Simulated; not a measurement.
```yaml
crystal:
  periodic: [false, false, false]
  atoms:
    - {symbol: Sn, position_ang: [-0.917378, 3.506180, -0.620216]}
    - {symbol: Sn, position_ang: [-1.650569, 0.205940, -0.044303]}
    - {symbol: Sn, position_ang: [0.889735, -1.603518, -2.131693]}
    - {symbol: Sn, position_ang: [1.183455, 1.357706, -1.104160]}
    - {symbol: Sn, position_ang: [1.457656, -0.240109, 1.565960]}
    - {symbol: Cl, position_ang: [-0.865282, -1.173544, 2.146033]}
    - {symbol: Cl, position_ang: [1.943047, -2.423463, 0.110109]}
    - {symbol: Cl, position_ang: [-1.580941, -2.060240, -1.615315]}
    - {symbol: Cl, position_ang: [-0.459724, 2.431058, 1.693584]}
basis:
  gaussian: {orbitals: def2-TZVP, initial_orbitals: start.molden}
total_charge: 1
magnetization: {spin_polarized: true, initial_magnetization: 3}
hamiltonian: {xc: pbe0, dispersion: d4}
scf: {omitted_lower_state_checks: [starts]}
output: {orbitals: {seedname: orbitals}}
```

The file start.molden holds the orbitals of an earlier run on this structure, at another level or in another basis.

```sh
$ dft run in.yaml --threads 4 --pin off --events-out ev --progress --plain --max-ram 6963MiB
```

Problem. Does this run fit into the memory that it is given?

Solution. No. It has 398 basis functions, and the program plans for 8 GiB where 7 GiB are given.

Time and hardware: the PBE0-D4/def2-TZVP single point behind this (9 atoms in its input) lasted 4.9 s of wall time on 4 threads of Intel Xeon 6975P-C. The host was shared, so the time is rough. The program was a development build.
